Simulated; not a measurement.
Input file for the program: U-CCSD(T)/cc-pV(D+d)Z on AlH6N (SMILES N.[AlH3]), a point of a bond scan (R = 3.251 Å). Files ending in .json are basis or fitting sets from the Basis Set Exchange.

Input:
```yaml
crystal:
  periodic: [false, false, false]
  atoms:
    - {symbol: Al, position_ang: [-0.64629367, -0.10850671, 0.47668646]}
    - {symbol: H, position_ang: [0.06707896, -0.81536488, 1.71784195]}
    - {symbol: H, position_ang: [-1.09282390, 1.41419768, 0.65274904]}
    - {symbol: H, position_ang: [-1.52516027, -1.02710612, -0.48912127]}
    - {symbol: N, position_ang: [1.00801484, 0.16923634, -0.74348094]}
    - {symbol: H, position_ang: [0.17240460, 1.62056095, -3.53001419]}
    - {symbol: H, position_ang: [1.44479821, -0.71874870, -0.97340799]}
    - {symbol: H, position_ang: [1.70493426, 0.75017962, -0.28634659]}
basis:
  gaussian:
    orbitals: cc-pV_D+d_Z.json
correlation: {method: ccsd_t, electrons: outside_noble_gas}
scf: {omitted_lower_state_checks: [cluster_reference]}
magnetization: {spin_polarized: true, initial_magnetization: 0}
```

The log:

```
WARN dft: RAYON_NUM_THREADS=1 ignored (pool sized by the plan → 1); use --threads N
Functional definition: HF
these checks for a lower state are left out or cut short: cluster_reference
integrals: 0.06 GiB planned
642 factors; integrals over basis functions are off by at most 1.1e-3 eV
mean field: 0.16 GiB planned
mean field evaluation 1: about -8145.2675 eV, gradient 2.5e1 eV
mean field evaluation 2: about -8145.3036 eV, gradient 2.5e1 eV
mean field evaluation 4: about -8150.0538 eV, gradient 6.6e0 eV
mean field evaluation 8: about -8150.9140 eV, gradient 7.2e-2 eV
mean field evaluation 16: about -8151.7734 eV, gradient 5.5e0 eV
mean field evaluation 32: about -8155.9971 eV, gradient 3.5e-4 eV
mean field evaluation 64: about -8151.4902 eV, gradient 1.3e1 eV
mean field evaluation 96: about -8150.9144 eV, gradient 4.8e-3 eV
mean field -8155.99712225 eV, -299.7273659091 hartree, gradient 5.1e-6 eV, S^2 1.006449; 7 other end points of the search recorded, 0 dependent functions left out
6 core orbitals not correlated
reference -8155.99712225 eV, -299.7273659091 hartree; 7, 7 occupied and 54, 54 virtual orbitals, 642 factors
second order -6.19954326 eV of doubles, -0.00000000 eV of singles
coupled cluster: 0.21 GiB planned
cycle   1  -7.02680127 eV  change   -8.3e-1 eV  update   6.7e-2
cycle   2  -7.33381038 eV  change   -3.1e-1 eV  update   2.5e-2
cycle   3  -7.35974047 eV  change   -2.6e-2 eV  update   1.5e-2
cycle   4  -7.36603584 eV  change   -6.3e-3 eV  update   1.0e-2
cycle   5  -7.36999032 eV  change   -4.0e-3 eV  update   6.1e-3
cycle   6  -7.37225206 eV  change   -2.3e-3 eV  update   2.8e-3
cycle   7  -7.37278259 eV  change   -5.3e-4 eV  update   1.2e-3
cycle   8  -7.37305773 eV  change   -2.8e-4 eV  update   5.1e-4
cycle   9  -7.37295596 eV  change    1.0e-4 eV  update   3.2e-4
cycle  10  -7.37291999 eV  change    3.6e-5 eV  update   2.4e-4
cycle  11  -7.37300109 eV  change   -8.1e-5 eV  update   2.0e-4
cycle  12  -7.37302478 eV  change   -2.4e-5 eV  update   1.5e-4
cycle  13  -7.37301855 eV  change    6.2e-6 eV  update   1.1e-4
cycle  14  -7.37296178 eV  change    5.7e-5 eV  update   8.5e-5
cycle  15  -7.37297809 eV  change   -1.6e-5 eV  update   6.5e-5
cycle  16  -7.37299467 eV  change   -1.7e-5 eV  update   4.3e-5
cycle  17  -7.37298909 eV  change    5.6e-6 eV  update   2.3e-5
cycle  18  -7.37297729 eV  change    1.2e-5 eV  update   1.1e-5
coupled cluster: 0.21 GiB planned
perturbative correction -0.13574750 eV, -0.0049886288 hartree
Total energy: -8163.50584704 eV, -300.0033064557 hartree
Checks for a lower state left out: cluster_reference
```

Self-consistency was reached. Its determinant has ⟨S²⟩ = 1.01, a mixture of spin states.

Cost: about 4 core-seconds (a rough figure).
